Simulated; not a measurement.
Harmonic frequencies (cm⁻¹) at PBE0-D4/def2-TZVP from the program: 37, 48, 104, 165, 312, 342, 423, 463, 498, 558, 721, 734, 742, 844, 875, 934, 969, 976, 1420, 1954, 2235, 2254, 3122, 3213.

Each molecule was computed in one conformer, which needn't be the lowest.

Task: Which molecule is it?
A. `C=C[SiH2]S`
B. `NC[SiH](N)F`
C. `[F][Al]1[CH2][GeH2]1`
D. `F[SiH2][SnH]1[CH2][S]1`

Result: D.

Wall times of runs on species here: PBE0-D4/def2-TZVP vibrational analysis (4 runs), 87 s to 3.6 min each. They ran on 2 to 4 threads of various Arm Neoverse and Intel Xeon processors (where recorded). Some shared hosts; development build.
